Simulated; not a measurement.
# Ra(P5)2 in a box, plane waves

DFT PBE, scalar-relativistic, plane waves, PAW, molecule in a box. The geometry was relaxed with Gaussian bases (PBE; Ra CRENBL with ECP78, P def2-SVP).

```yaml
crystal:
  lattice:
    - [12.46, 0.0, 0.0]
    - [0.0, 12.64, 0.0]
    - [0.0, 0.0, 15.05]
  atoms:
    - { symbol: Ra, position: [0.50017737, 0.5001068, 0.50010764] }
    - { symbol: P, position: [0.50017657, 0.64420095, 0.7012113] }
    - { symbol: P, position: [0.3611557, 0.5446337, 0.7012113] }
    - { symbol: P, position: [0.41425762, 0.38353165, 0.7012113] }
    - { symbol: P, position: [0.58609791, 0.38353244, 0.7012113] }
    - { symbol: P, position: [0.63919823, 0.54463449, 0.7012113] }
    - { symbol: P, position: [0.50017737, 0.35601266, 0.29900332] }
    - { symbol: P, position: [0.3611557, 0.45557911, 0.29900332] }
    - { symbol: P, position: [0.41425682, 0.61668117, 0.29900332] }
    - { symbol: P, position: [0.58609711, 0.61668196, 0.29900332] }
    - { symbol: P, position: [0.63919904, 0.45557991, 0.29900332] }
basis:
  ecutwfc: 600
  ecutrho_ratio: 5
kpoints:
  mp_grid: { grid: [1, 1, 1] }
hamiltonian:
  xc: pbe
scf:
  occupations: { method: gaussian, width: 0.01 }
output:
  forces: true
  eigenvalues: true
  populations: true
```

Command:
```sh
dft run input.yaml --threads 4 --pin off --max-ram 8192MiB --backend cpu --events-out ev --progress --plain --runs-dir out
```
It took 10 s on 4 threads of Intel(R) Xeon(R) Platinum 8488C (Sapphire Rapids), with other jobs on the host, peak memory 5 GiB.

Problem. How does the SCF go?

Solution. 
```
SCF iter   1: F=—  HF=-22917.495542 eV  |F-HF|=—  |Δ(HF+E_count)|=         —  Δρ=1.17e-2
preconditioner: auto → Resta (q_TF=auto, 1.517 Å⁻¹)  ε∞=1.5  [insulator: Δε(μ)=2.776 eV  Ē_g=8.185 eV  σ=0.010 eV  W_gap=1.00  n_s
SCF iter   2: F=—  HF=-22915.458041 eV  |F-HF|=—  |Δ(HF+E_count)|=    2.04e0  Δρ=5.39e-3
SCF iter   3: F=—  HF=-22915.325825 eV  |F-HF|=—  |Δ(HF+E_count)|=   1.32e-1  Δρ=1.95e-3
SCF iter   4: F=—  HF=-22915.323273 eV  |F-HF|=—  |Δ(HF+E_count)|=   2.55e-3  Δρ=4.16e-4
...
SCF iter   6: F=—  HF=-22915.323452 eV  |F-HF|=—  |Δ(HF+E_count)|=   3.48e-4  Δρ=4.91e-5
SCF iter   7: F=—  HF=-22915.323444 eV  |F-HF|=—  |Δ(HF+E_count)|=   8.08e-6  Δρ=2.53e-5
SCF iter   8: F=—  HF=-22915.323349 eV  |F-HF|=—  |Δ(HF+E_count)|=   9.48e-5  Δρ=9.83e-6
SCF iter   9: F=—  HF=-22915.323350 eV  |F-HF|=—  |Δ(HF+E_count)|=   1.76e-7  Δρ=2.24e-6
SCF iter  10: F=-22915.323349 eV  HF=-22915.323349 eV  |F-HF|=3.40e-8  |Δ(HF+E_count)|=   5.04e-8  Δρ=7.67e-7
```

Problem. Which levels lie next to the highest filled one (eV, counted from it)?

Solution. Filled: -1.66, -1.66, -0.73, -0.73, -0.43, -0.43, -0.02, -0.02, 0.00, 0.00. Empty: 2.26, 2.26, 2.58, 2.58, 3.52, 4.38, 4.39, 4.44.

Problem. What forces are left at this geometry, relaxed with Gaussian bases (eV/Å)?

Solution. 
```
Ra   0.00  0.00  0.00
P    0.00 -0.35 -0.02
P    0.34 -0.11 -0.02
P    0.21  0.29 -0.02
P   -0.21  0.29 -0.02
P   -0.34 -0.11 -0.02
P    0.00  0.35  0.02
P    0.34  0.11  0.02
P    0.21 -0.29  0.02
P   -0.21 -0.29  0.02
P   -0.34  0.11  0.02
```

The highest of the empty levels listed lie near the vacuum level and may be states of the box.

A frequency check found unstable modes (2, the lowest at -14 cm⁻¹), so the relaxed geometry is a saddle point, or these are noise.
